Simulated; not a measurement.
Program: an electronic-structure code. Geometries: PBE0-D4/def2-TZVP. ΔE: electronic, gas phase. CCSD(T)/CBS is the MP2 limit (def2-TZVPP, def2-QZVPP) plus CCSD(T) − MP2 in def2-TZVPP, frozen cores. Functionals use def2-TZVPP. B3LYP here is the variant with VWN-RPA as its local correlation; programs differ in this. One conformer a species, not always the lowest.

Consider the ligand exchange at the Si–N bond: `C[SiH2]N[SiH2]F` + `CBO` → `CBO[SiH2]F` + `C[SiH2]N`.

`C[SiH2]N[SiH2]F`:

Z-matrix (Å, degrees):
```
C
Si 1 1.864
H 1 1.093 2 110.6
H 1 1.092 2 110.8 3 120.2
H 1 1.093 2 111.1 3 -119.6
N 2 1.738 1 112.9 3 -179.7
H 2 1.489 1 109.0 3 58.6
H 2 1.486 1 110.6 3 -61.7
Si 6 1.704 2 128.1 1 105.5
H 6 1.011 2 115.9 1 -66.1
F 9 1.604 6 112.6 2 -84.8
H 9 1.481 6 109.4 2 157.8
H 9 1.478 6 109.2 2 32.9
```

`CBO`:

Cartesian coordinates in Å:
```
C -0.600 -0.550 -0.592
B 0.421 0.375 0.137
O 0.421 0.430 1.493
H -1.255 -1.095 0.091
H -0.072 -1.271 -1.225
H -1.219 0.039 -1.278
H 1.218 1.047 -0.471
H 1.086 1.026 1.845
```

`CBO[SiH2]F`:

Z-matrix (Å, degrees):
```
C
B 1 1.556
H 1 1.096 2 110.0
H 1 1.096 2 109.7 3 -115.1
H 1 1.091 2 113.8 3 122.6
O 2 1.363 1 120.6 3 -123.2
H 2 1.207 1 121.5 3 56.6
Si 6 1.637 2 131.8 1 -177.5
F 8 1.591 6 108.3 2 101.6
H 8 1.479 6 110.8 2 -16.6
H 8 1.475 6 108.1 2 -141.8
```

`C[SiH2]N`:

Cartesian coordinates in Å:
```
C -0.414 0.820 1.056
Si -0.150 -0.674 -0.040
N 0.764 -0.418 -1.475
H -1.003 0.550 1.937
H -0.948 1.610 0.523
H 0.539 1.229 1.401
H -1.482 -1.189 -0.460
H 0.567 -1.714 0.749
H 0.365 0.074 -2.257
H 1.761 -0.287 -1.433
```

CCSD(T)/CBS gives -4.8 kcal/mol.

**Question.** Another level gave -4.6 kcal/mol. Which?
A. B3LYP/def2-TZVPP
B. ωB97X-V/def2-TZVPP
C. PBE-D4/def2-TZVPP
D. HF/def2-TZVPP

**Answer.** B. ωB97X-V -4.6, PBE-D4 -2.9, HF/def2-TZVPP -8.1, B3LYP -5.7 kcal/mol.

Largest T1 diagnostic among the species: 0.012.

The D4 term adds +0.9 kcal/mol with B3LYP and +0.5 kcal/mol with PBE0; it sums over pairs of atoms, weighted by their polarisabilities, and B3LYP, whose exchange is more repulsive, gets the larger term. In def2-TZVPP, CCSD(T) changes the Hartree–Fock value by +3.6 kcal/mol (the triples alone add +0.5 kcal/mol) and MP2 changes it by +3.6 kcal/mol.

CCSD(T)/CBS has its own doubt, a few kJ/mol and more with outer-core shells, so smaller differences from it don't rank the levels.

Wall times of runs on species here (8 to 13 atoms): PBE-D4/def2-TZVPP single point (4 runs), 1.3 to 3.3 s each on 2 to 4 threads; PBE0-D4/def2-TZVPP single point (4 runs), 1.2 to 3.9 s each on 2 to 4 threads; wB97X-V/def2-TZVPP single point (4 runs), 3.2 to 11 s each on 2 to 4 threads; PBE0-D4/def2-TZVP relaxation (4 runs), 9.5 to 47 s each on 2 to 4 threads; PBE0-D4/def2-TZVP vibrational analysis (2 runs), 39 to 96 s each on 2 threads; CCSD(T)/def2-TZVPP single point (4 runs), 17 s to 4.8 min each on 2 to 4 threads. The processor was Arm Neoverse V1 (where recorded). Some hosts were shared, and the program was a development build.
